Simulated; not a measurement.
All-electron atom: neutral bohrium in [Rn] 5f14 6d5 7s2 (the NIST ground configuration). Method: non-relativistic Kohn-Sham, exchange-only LDA, spin-polarised, spherical densities, point nucleus; open shells are filled with parallel spins first (spin-orbit coupling, left out, can overturn this in heavy ions); relativity is left out, which matters for an element this heavy; computed with a radial shooting solver on a logarithmic mesh with Libxc functionals.

Unscreened Slater integrals over Kohn-Sham orbitals (eV). They are taken over the spin-up orbitals.

F0(7s,7s): 6.8216
F0(7s,6d): 8.1484
G2(7s,6d): 1.7401
F0(7s,6p): 8.5356
G1(7s,6p): 0.52004
F0(7s,5f): 8.8996
G3(7s,5f): 0.25190
F0(6d,6d): 12.125
F2(6d,6d): 6.3599
F4(6d,6d): 4.2147
F0(6d,6p): 13.921
F2(6d,6p): 6.9259
G1(6d,6p): 8.1922
G3(6d,6p): 5.1041
F0(6d,5f): 15.430
F2(6d,5f): 4.2099
F4(6d,5f): 2.0231
G1(6d,5f): 1.3946
G3(6d,5f): 1.2439
G5(6d,5f): 0.99827
F0(6p,6p): 16.983
F2(6p,6p): 9.3139
F0(6p,5f): 20.333
F2(6p,5f): 7.4955
G2(6p,5f): 3.1699
G4(6p,5f): 2.5814
F0(5f,5f): 31.080
F2(5f,5f): 15.782
F4(5f,5f): 10.484
F6(5f,5f): 7.7751

Derived for the open shells (J is the average intra-shell exchange parameter used in DFT+U). 6d: Racah B = F2/49 - 5 F4/441 = 0.08201 eV, C = 35 F4/441 = 0.3345 eV, C/B = 4.08, F4/F2 = 0.663, J = (F2 + F4)/14 = 0.7553 eV.

Cost: the run behind this took 0.32 s of wall time on one thread (processor not recorded).
